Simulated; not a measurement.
The numbers below are computed, except where a source is named.
Ionisation ladder of ytterbium, from Yb44+ to Yb65+. Each ion is in the ground configuration listed by NIST, and IE = E(next ion) - E(this ion). Level of theory: non-relativistic Kohn-Sham, LDA (Slater exchange, Perdew-Wang correlation), spin-unpolarised, spherical densities, point nucleus; relativity is left out, which matters for an element this heavy (a radial shooting solver on a logarithmic mesh with Libxc functionals).

species,configuration,E (hartree),"IE, Delta-SCF (eV)",-e(HOMO) (eV),HOMO,<r> HOMO (bohr),"IE, NIST (eV)",kind,error (eV)
Yb44+,[Ar] 3d8,-11983.7040,3699.8,3639.4,3d,0.188,3677,theory,+22.8
Yb45+,[Ar] 3d7,-11847.7377,3821.6,3760.5,3d,0.187,3805,theory,+16.6
Yb46+,[Ar] 3d6,-11707.2954,3944.8,3883.0,3d,0.185,3929,theory,+15.8
Yb47+,[Ar] 3d5,-11562.3251,4069.4,4006.9,3d,0.184,4051,theory,+18.4
Yb48+,[Ar] 3d4,-11412.7761,4195.4,4132.2,3d,0.182,4238,theory,-42.6
Yb49+,[Ar] 3d3,-11258.5982,4322.7,4258.8,3d,0.181,4364,theory,-41.3
Yb50+,[Ar] 3d2,-11099.7426,4451.3,4386.8,3d,0.180,4502,theory,-50.7
Yb51+,[Ar] 3d1,-10936.1617,4581.1,4516.0,3d,0.178,4630,theory,-48.9
Yb52+,[Ar],-10767.8098,4928.5,4872.0,3p,0.205,4988,theory,-59.5
Yb53+,[Ne] 3s2 3p5,-10586.6913,5041.8,4985.1,3p,0.204,5101,theory,-59.2
Yb54+,[Ne] 3s2 3p4,-10401.4078,5155.6,5098.7,3p,0.203,5224,theory,-68.4
Yb55+,[Ne] 3s2 3p3,-10211.9416,5269.8,5212.7,3p,0.202,5339,theory,-69.2
Yb56+,[Ne] 3s2 3p2,-10018.2793,5384.2,5327.0,3p,0.201,5731,theory,-346.8
Yb57+,[Ne] 3s2 3p1,-9820.4143,5498.4,5441.4,3p,0.200,5860,theory,-361.6
Yb58+,[Ne] 3s2,-9618.3518,5729.2,5676.6,3s,0.211,6111,theory,-381.8
Yb59+,[Ne] 3s1,-9407.8067,5830.7,5781.3,3s,0.210,6236,theory,-405.3
Yb60+,[Ne],-9193.5338,13667.4,13514.0,2p,0.0762,13784,theory,-116.6
Yb61+,[He] 2s2 2p5,-8691.2644,13975.4,13821.1,2p,0.0757,14093,theory,-117.6
Yb62+,[He] 2s2 2p4,-8177.6777,14284.9,14129.9,2p,0.0752,14435,theory,-150.1
Yb63+,[He] 2s2 2p3,-7652.7188,14595.4,14440.0,2p,0.0748,14752,theory,-156.6
Yb64+,[He] 2s2 2p2,-7116.3494,14906.1,14750.8,2p,0.0744,16191,theory,-1284.9
Yb65+,[He] 2s2 2p1,-6568.5585,15215.9,15061.4,2p,0.0739,16570,theory,-1354.1

Reference values: NIST Atomic Spectra Database (exp. = measured, semi-emp. = semi-empirical, theory = theoretical value adopted there). The ionisation energy per charge of the ion left behind rises most, in proportion, at Yb60+ ([Ne]), from 97.178 to 224.06 eV. Relativity is left out here, which matters for elements this heavy. Spin polarisation and multiplet splitting are left out, so open shells lie too high by an amount that depends on their filling.

Beside tabulated values, note that spin-unpolarised runs miss the spin-polarisation part of the exchange energy of open shells.

Time and hardware: 23 timed runs behind this took 0.01 to 0.05 s of wall time each (median 0.04 s), on one thread (processor not recorded).
